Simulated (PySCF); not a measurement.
**A survey of ¹⁷O NMR shifts**

One computed conformer, rapidly exchanging positions averaged, non-relativistic, gas phase. Coordinates at the GFN2-xTB level; σ from GIAO-PBE0/pcSseg-1; PySCF 2.14.0 with density-fitted response routines.

Shieldings were converted by a linear fit to measured shifts: ¹⁷O (scatter 10.7 ppm rms, 12.2 ppm with the 3 outliers that the fit left out vs liquid water, solution or neat liquid). Occasional misses reach two or three times the rms, and more in compound classes unlike the fitted ones.

Problem. Give the ¹⁷O shifts of `O=C1CCO1`, `COC(=O)c1cpcpc1Cl`, `CCO[SiH2]S[SiH2]O`, `C#Cc1ccc(C(=O)Cl)s1`, `O=C1COC1`, `C#Cc1ccsc1C(=O)Cl`.

Solution. 
```csv
compound,environment,δ (ppm)
[O:1]=[C:2]1[CH2:3][CH2:4][O:5]1,O1: ester carbonyl oxygen,359.4
[O:1]=[C:2]1[CH2:3][CH2:4][O:5]1,O5: ester alkoxy oxygen,225.4
[CH3:1][O:2][C:3](=[O:4])[c:5]1[cH:6][p:7][cH:8][p:9][c:10]1[Cl:11],O4: ester carbonyl oxygen,374.7
[CH3:1][O:2][C:3](=[O:4])[c:5]1[cH:6][p:7][cH:8][p:9][c:10]1[Cl:11],O2: ester alkoxy oxygen,145.7
[CH3:1][CH2:2][O:3][SiH2:4][S:5][SiH2:6][OH:7],"O7: oxygen bonded to Si, H",4.3
[CH3:1][CH2:2][O:3][SiH2:4][S:5][SiH2:6][OH:7],"O3: oxygen bonded to C, Si",1.6
C#Cc1ccc(C(=O)Cl)s1,carbonyl oxygen,458.2
[O:1]=[C:2]1[CH2:3][O:4][CH2:5]1,O1: ketone oxygen,564.2
[O:1]=[C:2]1[CH2:3][O:4][CH2:5]1,O4: ether oxygen,-50.9
C#Cc1ccsc1C(=O)Cl,carbonyl oxygen,459.4
```

Problem. Match the shifts 458.5, 342.8, 23.1 ppm to `N#Cc1cc(Cl)on1`, `C#Cc1csc(C(=O)Cl)c1`, `CC1=C[P@@H](=O)C([SiH3])=C1`.

Solution. 458.5: C#Cc1csc(C(=O)Cl)c1 (carbonyl oxygen); 342.8: N#Cc1cc(Cl)on1 (aromatic ring oxygen); 23.1: CC1=C[P@@H](=O)C([SiH3])=C1 (P=O oxygen).

Time and hardware: 9 timed runs behind this (PBE0/pcSseg-1 NMR shielding; inputs of 9 to 17 atoms) needed 4.9 s to 2.4 min of wall time each (median 93 s), on one thread of Arm Neoverse V2 or Intel Xeon at 2.5 GHz (where recorded). Some hosts were shared with other jobs.
